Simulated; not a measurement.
All-electron atom: Fl I in [Rn] 5f14 6d10 7s2 7p2 (a chosen configuration; the ground configuration is not known).

All-electron calculation, Dirac Kohn-Sham, PBE, spin-unpolarised, spherical densities, point nucleus; open shells are shared between the two j in proportion to 2j + 1. Program: a radial shooting solver on a logarithmic mesh with Libxc functionals.

Energy parts (hartree):
total: -49961.3897
kinetic: 75266.3920
electron-nucleus: -142125.7600
Hartree: 17631.9025
exchange-correlation: -733.9241

Orbitals (lengths in bohr, moments of r in powers of bohr; <r^-3> diverges for s and p1/2; r(90%) holds 90 % of the orbital's charge):
orbital      occ.  eigenvalue (hartree)   <1/r>  r(90%)       <r^4>  <r^-3>
1s1/2           2             -7459.241   203.5  0.0180   5.371e-08       -
2s1/2           2             -1530.223   54.77  0.0626   6.359e-06       -
2p1/2           2             -1481.521   54.23  0.0527   3.332e-06       -
2p3/2           4             -1036.575   29.37  0.0713  0.00001082   79400
3s1/2           2             -411.3127   18.86   0.153   0.0002323       -
3p1/2           2             -390.0860   18.62   0.146   0.0001889       -
3p3/2           4             -282.0469   12.00   0.180   0.0004407   21780
3d3/2           4             -253.1513   11.90   0.159   0.0002638    3951
3d5/2           6             -235.3131   10.98   0.167   0.0003249    2584
4s1/2           2             -118.5403   7.927   0.317    0.004369       -
4p1/2           2             -108.6059   7.762   0.315    0.004239       -
4p3/2           4             -77.64159   5.521   0.377    0.008749    6441
4d3/2           4             -63.53246   5.353   0.373    0.008226    1147
4d5/2           6             -58.68473   5.025   0.389    0.009739   722.0
4f5/2           6             -40.19471   4.815   0.370    0.007851   197.6
4f7/2           8             -38.76035   4.693   0.377    0.008490   178.2
5s1/2           2             -31.34461   3.640   0.613     0.06260       -
5p1/2           2             -26.97405   3.506   0.628     0.06869       -
5p3/2           4             -18.00162   2.641   0.750      0.1400    1860
5d3/2           4             -12.02535   2.441   0.804      0.1821   301.1
5d5/2           6             -10.78468   2.305   0.840      0.2172   185.4
6s1/2           2              -5.98628   1.626    1.24       1.041       -
6p1/2           2              -4.39932   1.502    1.33       1.382       -
5f5/2           6              -3.69802   1.948   1.000      0.4360   38.51
5f7/2           8              -3.42764   1.897    1.02      0.4806   34.13
6p3/2           4              -2.45075   1.131    1.66       3.373   376.2
6d3/2           4              -0.71310  0.8752    2.21       10.67   40.13
7s1/2           2              -0.57163  0.6029    3.13       42.16       -
6d5/2           6              -0.55505  0.8085    2.40       14.88   22.85
7p1/2    0.666667              -0.24405  0.4777    4.06       119.3       -
7p3/2     1.33333              -0.09209  0.3144    6.22       652.3   22.07

The highest occupied level is 7p3/2 at -2.506 eV. The density falls to 0.001 e/bohr^3 at r = 4.79 bohr. Summed over all electrons, <r^2> = 94.94 bohr^2, which gives a Langevin (diamagnetic) susceptibility term of -75.2 x 10^-6 cm^3/mol.

Time and hardware: the run behind this needed 0.33 s of wall time on one thread (processor not recorded).
